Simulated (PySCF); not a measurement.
Dipole moment (D) of eight silicon and germanium compounds: PBE beside B3LYP, computed with PySCF for isolated molecules in the bases named; differences from unrounded values. The eight are the first of their class met in an unordered collection, after screening for sound electronic states; none was chosen by its value, except that the dipole had to exceed 0.05 D. Each molecule has one DFT geometry for both levels.

| molecule | basis | B3LYP |
|---|---|---|
| C₃H₄ClFSi, SMILES FC=C=C([SiH3])Cl | def2-TZVP | 1.61 |
| CH₁₂OSi₄, SMILES O[Si@H](C[SiH3])[SiH2][SiH3] | def2-TZVP | 1.90 |
| C3H7NOSi, SMILES N#CCCO[SiH3] | def2-TZVP | 3.52 |
| 1-silylprop-2-en-1-one (C3H6OSi), SMILES C=CC(=O)[SiH3] | def2-TZVP | 2.45 |
| C₃H₈N₂Si, SMILES [Si@@]1(C)(N)C=NC1 | def2-TZVP | 3.14 |
| C₃H₁₀Si₃, SMILES C[SiH2][SiH2]C#C[SiH3] | def2-TZVP | 0.93 |
| CH4ClFOSi2, SMILES F[Si@H]1OC[Si@@H]1Cl | def2-TZVP | 1.18 |
| Si(Cl)(OH)(NH2)2 (ClH5N2OSi), SMILES N[Si](N)(O)Cl | def2-TZVP | 1.22 |

Task: Estimate the PBE values and say how PBE differs from B3LYP over the set. (An estimate is asked for; the answer gives what the named calculation found.)

Result: 
```json
[
 {"molecule": "C₃H₄ClFSi, SMILES FC=C=C([SiH3])Cl", "PBE": "1.47", "difference": "-0.13"},
 {"molecule": "CH₁₂OSi₄, SMILES O[Si@H](C[SiH3])[SiH2][SiH3]", "PBE": "1.87", "difference": "-0.03"},
 {"molecule": "C3H7NOSi, SMILES N#CCCO[SiH3]", "PBE": "3.47", "difference": "-0.05"},
 {"molecule": "1-silylprop-2-en-1-one (C3H6OSi), SMILES C=CC(=O)[SiH3]", "PBE": "2.31", "difference": "-0.14"},
 {"molecule": "C₃H₈N₂Si, SMILES [Si@@]1(C)(N)C=NC1", "PBE": "3.00", "difference": "-0.14"},
 {"molecule": "C₃H₁₀Si₃, SMILES C[SiH2][SiH2]C#C[SiH3]", "PBE": "1.00", "difference": "0.07"},
 {"molecule": "CH4ClFOSi2, SMILES F[Si@H]1OC[Si@@H]1Cl", "PBE": "1.05", "difference": "-0.13"},
 {"molecule": "Si(Cl)(OH)(NH2)2 (ClH5N2OSi), SMILES N[Si](N)(O)Cl", "PBE": "1.25", "difference": "0.03"}
]
```
PBE lies below B3LYP in 6 and above it in 2 of the eight; the mean signed difference is -0.07 and the largest -0.14 D.
